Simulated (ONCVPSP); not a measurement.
# PBE ONCV dataset for Cm, scalar-relativistic all-electron reference.

ONCVPSP 4.0.1 input, shortened (lines: element, Z, core and valence counts, functional; n l f; lmax; l rc ep ncon nbas qcut; lloc lpopt rc5 dvloc0; l nproj debl; icmod fcfact rcfact), PBE, scalar-relativistic:

```
  Cm 96.00   14    4        4      upf
    1    0    2.00
    2    0    2.00
    2    1    6.00
    3    0    2.00
    3    1    6.00
    3    2   10.00
    4    0    2.00
    4    1    6.00
    4    2   10.00
    4    3   14.00
    5    0    2.00
    5    1    6.00
    5    2   10.00
    5    3    7.00
    6    0    2.00
    6    1    6.00
    6    2    1.00
    7    0    2.00
    2
    0    2.45    0.00    4    8    5.40
    1    2.00    0.00    3    6    5.90
    2    3.55    0.00    4    9    4.50
    4    5    1.35    0.00
    0    3    0.30
    1    2    2.90
    2    2    1.00
    2    0.50    0.65
```

All-electron outer shells of the reference configuration (PBE, scalar-relativistic, ld1.x):

```json
{"shell": "6s", "level (eV)": "-56.05", "outermost node (bohr)": "0.72", "outermost maximum (bohr)": "1.23"}
{"shell": "6p", "level (eV)": "-25.95", "outermost node (bohr)": "0.82", "outermost maximum (bohr)": "1.49"}
{"shell": "5f", "level (eV)": "-6.80", "outermost node (bohr)": "0.40", "outermost maximum (bohr)": "0.91"}
{"shell": "7s", "level (eV)": "-4.53", "outermost node (bohr)": "1.60", "outermost maximum (bohr)": "3.23"}
{"shell": "6d", "level (eV)": "-2.01", "outermost node (bohr)": "0.98", "outermost maximum (bohr)": "2.25"}
```

Calculated quality:

```
Cutoffs needed             : 13 Ha and 16 Ha (the cutoffs (Ha) at which the residual kinetic energy of the hardest occupied pseudo-wave falls to 1 and 0.1 mHa per electron)
Ghost test                 : no bound ghost flagged; GHOST(+) flagged for s at 18.1 eV, p at 105.9 eV, d at 123.0 eV
Configuration tests        : 1 of 4 tests not solved or not reliable
rms error of d²Exc/dni dnj : 7.70 mHa without and 0.78 mHa with the model core
```

Generation and tests took about 4.5 s on one core of a shared server CPU.
